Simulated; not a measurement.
trans-[CoF2(acac)2]- (C₁₀H₁₄CoF₂O₄⁻). Charge -1, multiplicity 1. Geometry r2SCAN-D4/def2-SVP; atoms count from 1.

Cartesian coordinates in Å:
```
C -1.7017 1.9238 1.0878
C -3.1013 2.4925 1.1903
C -0.7185 2.3459 2.0032
C 0.6221 1.9240 1.9186
C 1.6394 2.4897 2.8869
C 1.7024 -1.9184 -1.0916
C 3.1056 -2.4769 -1.2001
C 0.7194 -2.3423 -2.0060
C -0.6237 -1.9296 -1.9152
C -1.6413 -2.5037 -2.8784
Co -0.0024 -0.0025 0.0021
F 0.5394 0.8206 -1.5277
F -0.5449 -0.8249 1.5317
O -1.5374 1.1042 0.1441
O 1.0938 1.1081 1.0813
O 1.5339 -1.1068 -0.1415
O -1.0972 -1.1160 -1.0765
H -3.1888 3.2778 1.9549
H -3.4013 2.8948 0.2098
H -3.7996 1.6733 1.4273
H -0.9950 3.0665 2.7766
H 1.2155 3.2528 3.5553
H 2.4799 2.9206 2.3198
H 2.0504 1.6634 3.4893
H 3.2048 -3.2332 -1.9918
H 3.8017 -1.6459 -1.3986
H 3.3981 -2.9144 -0.2323
H 0.9981 -3.0578 -2.7834
H -1.2177 -3.2743 -3.5384
H -2.0513 -1.6838 -3.4903
H -2.4823 -2.9275 -2.3070
```

Single mean-field runs in def2-TZVP are fitted with def2-universal-jkfit. The restricted singlet is unstable towards broken spin symmetry in Hartree–Fock (as tested in another run); at PBE0-D4/def2-TZVP this wasn't settled.

Estimate the Mulliken populations of the heavy atoms from the PBE0/def2-TZVP orbitals of the program.


```
atom  charge (e)  d electrons
  C1        0.37            –
  C2       -0.40            –
  C3       -0.45            –
  C4        0.37            –
  C5       -0.40            –
  C6        0.37            –
  C7       -0.40            –
  C8       -0.45            –
  C9        0.37            –
 C10       -0.40            –
Co11        0.45         7.36
 F12       -0.52            –
 F13       -0.52            –
 O14       -0.24            –
 O15       -0.24            –
 O16       -0.24            –
 O17       -0.24            –
```
Mulliken values depend strongly on the basis.

And the Mayer bond orders between heavy atoms (over 0.3)?

Co11–F12 0.71 (1.82 Å); Co11–F13 0.71 (1.82 Å); Co11–O14 0.57 (1.90 Å); Co11–O15 0.57 (1.90 Å); Co11–O16 0.57 (1.90 Å); Co11–O17 0.57 (1.90 Å); C1–C2 0.95 (1.51 Å); C1–C3 1.36 (1.41 Å); C1–O14 1.55 (1.26 Å); C3–C4 1.36 (1.41 Å); C4–C5 0.95 (1.51 Å); C4–O15 1.55 (1.26 Å); C6–C7 0.95 (1.51 Å); C6–C8 1.36 (1.41 Å); C6–O16 1.55 (1.26 Å); C8–C9 1.36 (1.41 Å); C9–C10 0.95 (1.51 Å); C9–O17 1.55 (1.26 Å).
